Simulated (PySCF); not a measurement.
Ions at one geometry of Ra(CO3)

PySCF 2.14.0, RKS PBE0, Ra CRENBL with ECP78, O def2-SVP, C def2-SVP; non-relativistic Hamiltonian with scalar-relativistic core potentials where named; density fitting; no spin-orbit coupling; singlets restricted, open shells unrestricted. The geometry is relaxed for charge 0, singlet, vacuum:

```xyz
5

Ra    0.0000    0.0000   -0.3132
O     1.1140    0.0000    1.8049
O    -1.1140    0.0000    1.8049
C     0.0000    0.0000    2.5595
O     0.0000    0.0000    3.7672
```

Energies count from the relaxed state; an electron taken off or put on is at rest in vacuum. Charges and spins are Mulliken's.

| state | energy (eV) | spin squared | charge on Ra1 (e) | spin on Ra1 (e) | dipole about the centre of mass (D) |
| --- | --- | --- | --- | --- | --- |
| charge 0, singlet, vacuum | 0.00 | 0.00 | 1.14 | 0.00 | 14.72 |
| charge -1, doublet, vacuum | -1.11 | 0.75 | 0.24 | 1.00 | 6.96 |

Question: What does the state charge +1, doublet, vacuum give?

Answer: energy (eV) 7.43, spin squared 0.76, charge on Ra1 (e) 1.51, spin on Ra1 (e) 0.01, dipole about the centre of mass (D) 6.82.

With an electron taken off (doublet) the charges change, summed by element, by Ra +0.37 e, O +0.53 e, C +0.10 e. The vertical ionisation energy is 7.43 eV, against −ε(HOMO) = 5.17 eV of the relaxed state. The level lies 2.3 eV too high, as is usual for semilocal functionals and global hybrids, which keep a self-interaction error.

With an electron put on (doublet) the charges change, summed by element, by Ra -0.90 e, O -0.08 e, C -0.02 e. The vertical electron affinity is 1.11 eV, against −ε(LUMO) = 2.18 eV of the relaxed state. The basis has no diffuse functions, which an added electron needs. The added electron's level lies above zero.

Open shells may have lower solutions than those found.

Timing: 4 timed runs behind this (inputs of 5 atoms) took 1.8 to 20 s of wall time each, on 2 threads of Arm Neoverse V1. The hosts were shared with other jobs.
